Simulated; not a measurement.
Gas-phase electronic energies from the program, PBE0-D4/def2-TZVP geometries. CCSD(T)/CBS is the MP2 limit (def2-TZVPP, def2-QZVPP) plus CCSD(T) − MP2 in def2-TZVPP, frozen cores. This one scheme is used for every species. Functionals use def2-TZVPP. B3LYP here is the variant with VWN-RPA as its local correlation; programs differ in this. For Ge outer-core shells are correlated without core-valence functions, which leaves a few kJ/mol of doubt a bond. Scalar relativity is left out up to krypton. Each species was taken in one conformer, which may not be the lowest.

Reaction (formal exchange of groups at a Ge–F bond): `[CH3][GeH]([F])[F]` + `CF` → `[CH3][GeH]([F])[CH2]F` + H–F

CCSD(T)/CBS gives +23.7 kcal/mol.

Q: Another level gave +24.4 kcal/mol. Which?
A. PBE-D4/def2-TZVPP
B. B3LYP-D4/def2-TZVPP
C. PBE0/def2-TZVPP
D. B2PLYP/def2-TZVPP

A: C. PBE0 24.4, B3LYP-D4 25.4, B2PLYP 26.6, PBE-D4 23.0 kcal/mol.

Largest T1 diagnostic among the species: 0.012.

The D4 term adds −1.6 kcal/mol with B3LYP and −0.9 kcal/mol with PBE0; it sums over pairs of atoms, weighted by their polarisabilities, and B3LYP, whose exchange is more repulsive, gets the larger term. In def2-TZVPP, CCSD(T) changes the Hartree–Fock value by −6.9 kcal/mol (the triples alone add −0.6 kcal/mol) and MP2 changes it by −6.9 kcal/mol.

CCSD(T)/CBS has its own doubt, a few kJ/mol and more with outer-core shells, so smaller differences from it don't rank the levels.

Wall-clock times of runs on species here (2 to 11 atoms): PBE-D4/def2-TZVPP single point (4 runs), 0.2 to 3.2 s each; B3LYP-D4/def2-TZVPP single point (4 runs), 0.25 to 6.5 s each; PBE0-D4/def2-TZVP relaxation (4 runs), 0.76 to 51 s each; CCSD(T)/def2-TZVPP single point (4 runs), 0.25 s to 6.8 min each. They ran on 2 to 4 threads of Arm Neoverse V1 (where recorded). Some hosts were shared, and the program was a development build.
